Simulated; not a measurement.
Results of a calculation; reference values are marked as such.
Question: The mendelevium ion Md27+, configuration [Xe] 4f14 5d6. Code: a radial shooting solver on a logarithmic mesh with Libxc functionals. Model: scalar-relativistic Kohn-Sham, LB94 model potential, spin-polarised, spherical densities, finite nucleus; open shells are filled with parallel spins first (spin-orbit coupling, left out, can overturn this in heavy ions); Fermi nuclear charge, rms radius 5.89 fm (estimated from 0.836 A^(1/3) + 0.57 fm). Some entries of the table are withheld. Estimate them.

orbital  occ.  eigenvalue (eV)  <r^2> (bohr^2)
1s down     1        -147398.6       0.0001981
1s up       1        -147398.5       0.0001981
2s up       1        -29230.33        0.002921
2s down     1        -29229.92        0.002921
2p up       3        -23537.86        0.002765
2p down     3        -23537.50        0.002764
3s up       1        -8151.615         0.01875
3s down     1        -8151.001         0.01875
3p up       3        -6604.359         0.02094
3p down     3        -6603.810         0.02094
3d up       5        -5451.706         0.01759
3d down     5        -5450.736         0.01759
4s up       1        -2713.835         0.08453
4s down     1        -2712.645         0.08460
4p up       3        -2209.250          0.1011
4p down     3        -2208.438          0.1012
4d up       5        -1768.966          0.1084
4d down     5        -1768.328          0.1085
4f up       7        -1329.258          0.1001
4f down     7        -1328.757          0.1002
5s up       1        -1149.689             (1)
5s down     1        -1149.303             (2)
5p up       3        -974.3165          0.3960
5p down     3        -972.7450          0.3939
5d up       5        -807.7547             (3)
5d down     1        -805.4150             (4)

Answer: 
(1) 5s up <r^2> (bohr^2): 0.3206
(2) 5s down <r^2> (bohr^2): 0.3190
(3) 5d up <r^2> (bohr^2): 0.4739
(4) 5d down <r^2> (bohr^2): 0.4714

The run behind this took 0.31 s (wall time) on one thread (processor not recorded).
